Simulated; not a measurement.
A single point on `FCOC(F)(F)F`.

```yaml
crystal:
  periodic: [false, false, false]
  atoms:
    - {symbol: F, position_ang: [0.115654, -1.909860, 0.662921]}
    - {symbol: C, position_ang: [-0.131802, -1.120252, -0.414898]}
    - {symbol: O, position_ang: [-0.770432, 0.057295, -0.015405]}
    - {symbol: C, position_ang: [0.022280, 1.090456, 0.344335]}
    - {symbol: F, position_ang: [0.778741, 1.513560, -0.675956]}
    - {symbol: F, position_ang: [-0.758125, 2.082082, 0.727115]}
    - {symbol: F, position_ang: [0.850548, 0.781889, 1.339948]}
    - {symbol: H, position_ang: [0.815864, -0.907210, -0.915208]}
    - {symbol: H, position_ang: [-0.834228, -1.634261, -1.070051]}
basis:
  gaussian: {orbitals: def2-TZVPP}
hamiltonian: {xc: pbe}
correlation: {method: rpa}
```

```sh
$ dft run in.yaml --threads 4 --pin off --events-out ev --progress --plain --max-ram 10444MiB
```

Output, abridged:

```
Functional definition: PBE
1607 factors; integrals over basis functions are off by at most 9.6e-4 eV
mean field evaluation 1: about -15007.6479 eV, gradient 6.1e1 eV
mean field evaluation 2: about -15007.6406 eV, gradient 6.1e1 eV
mean field evaluation 4: about -15012.6802 eV, gradient 1.3e1 eV
mean field evaluation 8: about -15012.9828 eV, gradient 4.4e-1 eV
mean field evaluation 16: about -15012.9826 eV, gradient 4.6e-4 eV
mean field -15012.98263121 eV, -551.7169355319 hartree, gradient 6.5e-6 eV, S^2 0.000000; 0 other end points of the search recorded, 0 dependent functions left out
7 core orbitals not correlated: weight in the atoms' cores, before any rotation towards them, 1.000 or more for the frozen orbitals, at most 0.000 for the correlated occupied ones
reference -14957.64557303 eV, -549.6833361525 hartree; 22, 22 occupied and 216, 216 virtual orbitals, 1607 factors
Total energy: -15020.81162203 eV, -552.0046456377 hartree
```

It took 5.5 s on 4 threads of an Arm Neoverse V1 on a shared host, with 0.61 GiB of host memory at the peak.
